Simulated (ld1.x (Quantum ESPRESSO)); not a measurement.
**Scattering properties, PAW potential for plutonium (Pu)**

- Element: plutonium
- Generator: ld1.x (Quantum ESPRESSO) 7.5
- Type: PAW
- Functional: LDA (PZ)
- Relativity: scalar-relativistic
- Frozen core: [Xe] 4f14 5d10
- Valence charge: 16
- Reference configuration: 5f6 6s2 6p6 6d0 7s0 7p0 (charge +2)
- Partial waves: 6s (bound): rcut 2.45, rcutus 2.70 bohr; 7s (bound, empty): rcut 2.45, rcutus 2.70 bohr; 6p (bound): rcut 2.30, rcutus 2.70 bohr; 7p (bound, empty): rcut 2.30, rcutus 2.70 bohr; 6d (bound, empty): rcut 3.25, rcutus 3.85 bohr; 6d channel at -0.5 Ry: rcut 3.25, rcutus 3.85 bohr; 5f (bound): rcut 1.00, rcutus 1.35 bohr; 5f channel at 1.25 Ry: rcut 1.00, rcutus 1.35 bohr
- Local potential: all-electron potential smoothed inside 1.85 bohr (lloc = -1)
- Core correction: Bessel-smoothed model core inside 1.35 bohr
- Augmentation charge: BESSEL, radius 1.05 bohr

The phase is arctan(r·u′/u) with u = r·R(r), unwrapped; energies in Ry, scanned from -7 to 5 Ry. A pole is an energy at which the radial function vanishes at the test radius. The pseudo phase is shifted by a multiple of π to meet the all-electron one at the reference energy, and phase errors are pseudo minus all-electron; the curves can meet again beyond the range given. Levels narrower than the energy grid can be missing from the lists of poles.

**Question.** For each channel, where are the poles, and over which energies does the pseudopotential scatter like the atom?

**Answer.**

```json
{"channel": "s", "radius (bohr)": "4.21", "reference energy (Ry)": "-1.08", "poles, all-electron": "-0.59, 2.90", "poles, pseudo": "-0.60, 0.20, 3.26", "unbroken range about the reference energy with phases within 0.05 rad": "below 0.0", "phase error 1 Ry above the reference energy (rad)": "-0.032"}
{"channel": "p", "radius (bohr)": "4.21", "reference energy (Ry)": "-0.71", "poles, all-electron": "-2.63, 0.31, 4.15", "poles, pseudo": "-2.63, 0.30, 3.70", "unbroken range about the reference energy with phases within 0.05 rad": "below 1.5", "phase error 1 Ry above the reference energy (rad)": "-0.001"}
{"channel": "d", "radius (bohr)": "4.21", "reference energy (Ry)": "-0.98", "poles, all-electron": "-0.80, 1.80", "poles, pseudo": "-2.81, -0.80, 0.59", "unbroken range about the reference energy with phases within 0.05 rad": "-2.5 to -0.1", "phase error 1 Ry above the reference energy (rad)": "-0.151"}
{"channel": "f", "radius (bohr)": "4.21", "reference energy (Ry)": "-1.14", "poles, all-electron": "-1.12, 0.94, 4.08", "poles, pseudo": "-1.12, 0.94, 4.08", "unbroken range about the reference energy with phases within 0.05 rad": "the whole range", "phase error 1 Ry above the reference energy (rad)": "+0.000"}
```

The ghost test of this file was not conclusive. Its overlap operator is not positive definite in a basis up to 400 Ry (lowest eigenvalue p -0.03, d -0.84), so the file is unfit for use: the generalised eigenproblem breaks down once the basis is large enough, and its test numbers describe a broken file.

Phases in the d channel:

```json
{"E (Ry)": "-7.00", "all-electron": "1.475", "pseudo": "4.618"}
{"E (Ry)": "-6.74", "all-electron": "1.473", "pseudo": "4.616"}
{"E (Ry)": "-6.48", "all-electron": "1.471", "pseudo": "4.614"}
{"E (Ry)": "-6.22", "all-electron": "1.469", "pseudo": "4.612"}
{"E (Ry)": "-5.96", "all-electron": "1.466", "pseudo": "4.609"}
{"E (Ry)": "-5.70", "all-electron": "1.463", "pseudo": "4.607"}
{"E (Ry)": "-5.44", "all-electron": "1.460", "pseudo": "4.604"}
{"E (Ry)": "-5.18", "all-electron": "1.457", "pseudo": "4.601"}
{"E (Ry)": "-4.92", "all-electron": "1.454", "pseudo": "4.598"}
{"E (Ry)": "-4.66", "all-electron": "1.450", "pseudo": "4.595"}
{"E (Ry)": "-4.40", "all-electron": "1.445", "pseudo": "4.592"}
{"E (Ry)": "-4.14", "all-electron": "1.440", "pseudo": "4.588"}
{"E (Ry)": "-3.88", "all-electron": "1.435", "pseudo": "4.585"}
{"E (Ry)": "-3.62", "all-electron": "1.428", "pseudo": "4.583"}
{"E (Ry)": "-3.36", "all-electron": "1.421", "pseudo": "4.583"}
{"E (Ry)": "-3.10", "all-electron": "1.412", "pseudo": "4.597"}
{"E (Ry)": "-2.84", "all-electron": "1.402", "pseudo": "1.891"}
{"E (Ry)": "-2.58", "all-electron": "1.389", "pseudo": "1.327"}
{"E (Ry)": "-2.32", "all-electron": "1.372", "pseudo": "1.341"}
{"E (Ry)": "-2.06", "all-electron": "1.349", "pseudo": "1.327"}
{"E (Ry)": "-1.80", "all-electron": "1.314", "pseudo": "1.296"}
{"E (Ry)": "-1.54", "all-electron": "1.250", "pseudo": "1.234"}
{"E (Ry)": "-1.28", "all-electron": "1.058", "pseudo": "1.043"}
{"E (Ry)": "-1.02", "all-electron": "-0.899", "pseudo": "-0.900"}
{"E (Ry)": "-0.76", "all-electron": "-1.606", "pseudo": "-1.607"}
{"E (Ry)": "-0.50", "all-electron": "-1.749", "pseudo": "-1.749"}
{"E (Ry)": "-0.24", "all-electron": "-1.873", "pseudo": "-1.881"}
{"E (Ry)": "0.02", "all-electron": "-2.089", "pseudo": "-2.242"}
{"E (Ry)": "0.28", "all-electron": "-2.777", "pseudo": "-4.207"}
{"E (Ry)": "0.54", "all-electron": "-4.010", "pseudo": "-4.677"}
{"E (Ry)": "0.80", "all-electron": "-4.411", "pseudo": "-4.816"}
{"E (Ry)": "1.06", "all-electron": "-4.555", "pseudo": "-4.920"}
{"E (Ry)": "1.32", "all-electron": "-4.630", "pseudo": "-5.045"}
{"E (Ry)": "1.58", "all-electron": "-4.679", "pseudo": "-5.262"}
{"E (Ry)": "1.84", "all-electron": "-4.717", "pseudo": "-5.769"}
{"E (Ry)": "2.10", "all-electron": "-4.750", "pseudo": "-6.699"}
{"E (Ry)": "2.36", "all-electron": "-4.784", "pseudo": "-7.251"}
{"E (Ry)": "2.62", "all-electron": "-4.822", "pseudo": "-7.475"}
{"E (Ry)": "2.88", "all-electron": "-4.874", "pseudo": "-7.587"}
{"E (Ry)": "3.14", "all-electron": "-4.960", "pseudo": "-7.653"}
{"E (Ry)": "3.40", "all-electron": "-5.156", "pseudo": "-7.698"}
{"E (Ry)": "3.66", "all-electron": "-5.929", "pseudo": "-7.729"}
{"E (Ry)": "3.92", "all-electron": "-7.234", "pseudo": "-7.754"}
{"E (Ry)": "4.18", "all-electron": "-7.563", "pseudo": "-7.773"}
{"E (Ry)": "4.44", "all-electron": "-7.678", "pseudo": "-7.789"}
{"E (Ry)": "4.70", "all-electron": "-7.737", "pseudo": "-7.802"}
{"E (Ry)": "4.96", "all-electron": "-7.774", "pseudo": "-7.814"}
```

Time and hardware: the run behind this took 1.8 s of wall time on one thread (processor not recorded).
